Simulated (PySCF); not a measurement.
Fill in the blanks.

Species: Ga(NCO)3, C3GaN3O3.
SMILES: `O=C=[N][Ga]([N]=C=O)[N]=C=O`

```tsv
property	level	value
rotational constants A, B, C	PBE0-D3(BJ)/def2-SVP	0.813, 0.764, 0.394 GHz
dipole moment	PBE0/def2-SVPD	?
HOMO energy	PBE0/def2-SVPD	-9.07 eV
LUMO energy	PBE0/def2-SVPD	-2.09 eV
lowest singlet excitation	TDDFT PBE0/def2-SVPD	?
strongest line among the 15 lowest singlet transitions	TDDFT PBE0/def2-SVPD	?
lowest triplet excitation (Tamm–Dancoff)	TDA PBE0/def2-SVPD	?
static isotropic polarisability	PBE0/def2-SVPD	87.7 au
electronic spatial extent ⟨r²⟩ about the centre of nuclear charge	PBE0/def2-SVPD	2455 bohr²
13C chemical shifts (computed TMS as zero) by class	GIAO B3LYP/pcSseg-1 (pcSseg-2 on Ga)	?
isotropic shieldings of nuclei other than C and H, by class	GIAO B3LYP/pcSseg-1 (pcSseg-2 on Ga)	?
core binding energies	ΔSCF SCAN, pcX-2 on the ionised atom, pcseg-1 elsewhere, spin-free X2C	C1s 295.3 (×3), N1s 405.8 (×3), O1s 539.6 (×3) eV
```

Gas-phase values; electronic properties from PySCF, density fitting. Geometry: PBE0-D3(BJ)/def2-SVP; no solvent, vibrations or thermal averaging. The calculation (core ionisation apart) is non-relativistic and has no spin–orbit coupling, an omission that weighs most on gallium. Atoms bound to Ga lack the heavy atom's spin–orbit term in their shielding, so their NMR values are less reliable.

Q: The dipole moment?

A: 0.11 D.

Q: Give the lowest singlet excitation.

A: 5.61 eV (221 nm, f = 0.000).

Q: The isotropic shieldings of nuclei other than C and H, by class?

A: 218 (3 N), 191 (3 O), 1576 (1 Ga) ppm.

Q: What is the strongest line among the 15 lowest singlet transitions?

A: S5 at 6.21 eV (200 nm, f = 0.223).

Q: The 13C chemical shifts (computed TMS as zero) by class?

A: 125.4 (3 C) ppm.

Q: The lowest triplet excitation (Tamm–Dancoff)?

A: 5.52 eV.

The principal polarisabilities are 49.4, 104.5 and 109.0 au; their mean is the isotropic value. In wavenumbers S1 is 45200 cm⁻¹ (1 eV = 8065.54 cm⁻¹). The rotational constants make it an asymmetric top with κ = (2B − A − C)/(A − C) = 0.76, nearer the oblate limit (+1). The polarisability is 12.99 Å³ as a volume (1 au = 0.148185 Å³), or 0.93 au for each of the 94 electrons. No computed singlet falls in the visible range (750 to 380 nm, 1.65 to 3.26 eV); S1 lies 2.35 eV above its blue end. With B = h/(8π²I), that is 505.379 GHz u Å² over I, the principal moments of inertia are 621.5, 661.7 and 1283.0 u Å² (most abundant isotopes).

Run times: 4 timed runs behind this (inputs of 10 atoms) took 23 s to 2.3 min of wall time each, on one thread of Arm Neoverse V2. Among them: B3LYP/pcSseg-1 Ga:pcSseg-2 NMR shielding, 28 s; TDDFT PBE0/def2-SVPD, 66 s; PBE0-D3(BJ)/def2-SVP geometry optimisation, 2.3 min. The times give a sense of scale, and aren't a controlled comparison. The hosts were shared, so the times are rough.
